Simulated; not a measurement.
Input (HF/aug-cc-pVQZ):

Input:
```yaml
crystal:
  periodic: [false, false, false]
  atoms:
    - {symbol: C, position_ang: [-1.85426733, 0.16959933, 0.15915329]}
    - {symbol: C, position_ang: [-0.42817483, -0.14043422, -0.20349939]}
    - {symbol: O, position_ang: [-0.07230831, -0.83387966, -1.12113626]}
    - {symbol: O, position_ang: [0.42913392, 0.46702689, 0.64298674]}
    - {symbol: C, position_ang: [1.82311297, 0.23895862, 0.38704490]}
    - {symbol: H, position_ang: [-2.52230582, -0.33652117, -0.53162408]}
    - {symbol: H, position_ang: [-2.02171473, 1.24668551, 0.11879386]}
    - {symbol: H, position_ang: [-2.05722758, -0.15398592, 1.18076024]}
    - {symbol: H, position_ang: [2.09237989, 0.59834537, -0.60548024]}
    - {symbol: H, position_ang: [2.35607642, 0.79512628, 1.15308032]}
    - {symbol: H, position_ang: [2.05416205, -0.82357041, 0.45347323]}
basis:
  gaussian:
    orbitals: aug-cc-pVQZ
hamiltonian:
  xc: hf
```

Output:

```
Functional definition: HF
integrals: 1.28 GiB planned
1715 factors; their error is unknown
mean field: 8.22 GiB planned
mean field evaluation 1: about -7260.1684 eV, gradient 4.4e1 eV
mean field evaluation 2: about -7263.1988 eV, gradient 2.6e1 eV
mean field evaluation 4: about -7264.2560 eV, gradient 2.0e0 eV
mean field evaluation 8: about -7264.2677 eV, gradient 9.8e-2 eV
mean field -7264.28377055 eV, -266.9575046594 hartree, gradient 3.5e-5 eV, S^2 0.000000; 0 other end points of the search recorded, 0 dependent functions left out
reference -7264.28377055 eV, -266.9575046594 hartree; 20, 20 occupied and 656, 656 virtual orbitals, 1715 factors
Total energy: -7264.28377055 eV, -266.9575046594 hartree
```
